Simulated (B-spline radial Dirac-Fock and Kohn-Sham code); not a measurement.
Dipole and non-dipole photoemission parameters of Lr 4f7/2

System: atomic lawrencium in the configuration [Rn] 5f14 7s2 7p1; threshold 669.3 eV (orbital energy of the model). Level of theory: Dirac-Hartree-Slater photoionisation with a Latter tail; cross sections with all multipoles, angular parameters from the dipole term and its interference with E2; a radial B-spline solver.

Input file task.json (cfg lists n, l and occupation; rrms is the nuclear radius in fm):

```json
{"items": [{
  "Z": 103,
  "q": 0,
  "cfg": [[1, 0, 2], [2, 0, 2], [2, 1, 6], [3, 0, 2], [3, 1, 6], [3, 2, 10], [4, 0, 2], [4, 1, 6], [4, 2, 10], [4, 3, 14], [5, 0, 2], [5, 1, 6], [5, 2, 10], [5, 3, 14], [6, 0, 2], [6, 1, 6], [7, 0, 2], [7, 1, 1]],
  "A": 266,
  "rrms": 5.9465,
  "do": "xps",
  "hv": [78.4, 83.2, 108.0, 116.0, 124.0, 203.0, 269.0, 275.0, 300, 400, 410.0, 595.0, 800, 937.0, 1020.0, 1253.6, 1260.0, 1486.9, 2000, 2020.0, 2080.0, 2380.0, 2830.0, 2984.4, 9251.7, 10200.0, 11400.0, 12400.0, 12800.0, 13200.0]
}]}
```

Launch: `python xray2_run.py task.json out`

```tsv
hν (eV)	σ (kb)	β	γ	δ
800	1790	0.763	0.006	-0.001
937	1840	0.371	-0.034	-0.005
1020	1580	0.404	-0.051	-0.005
1253.6	1030	0.593	-0.082	0.005
1260	1020	0.598	-0.082	0.006
1486.9	687	0.745	-0.079	0.022
2000	313	0.934	0.001	0.053
2020	305	0.938	0.005	0.054
2080	280	0.952	0.018	0.057
2380	190	1.002	0.090	0.072
2830	112	1.044	0.208	0.091
2984.4	95.2	1.053	0.249	0.098
9251.7	1.79	0.907	1.449	0.313
10200	1.23	0.878	1.560	0.344
11400	?	?	?	?
12400	0.566	0.817	1.776	0.413
12800	0.498	0.807	1.810	0.426
13200	0.440	0.798	1.843	0.438
```

Problem. Give the values at 11400 eV.

Solution. σ = 0.791 kb, β = 0.844, γ = 1.684, δ = 0.382.

Values without a named source are computed, but for edge energies of neutral atoms, which are taken from tables.
